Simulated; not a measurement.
Input:

Input:
```yaml
crystal:
  periodic: [false, false, false]
  atoms:
    - {symbol: K, position_ang: [-0.00000000, -0.00000000, -0.96563690]}
    - {symbol: F, position_ang: [0.00000000, 0.00000000, 2.03856679]}
basis:
  gaussian:
    orbitals: 6-31G*
total_charge: 1
magnetization: {spin_polarized: true, initial_magnetization: 1}
correlation: {method: ccsd_t, electrons: outside_noble_gas}
```

### Question
What final total energy does it print?

### Answer
-698.47918 Eh (CCSD(T)/6-31G*).
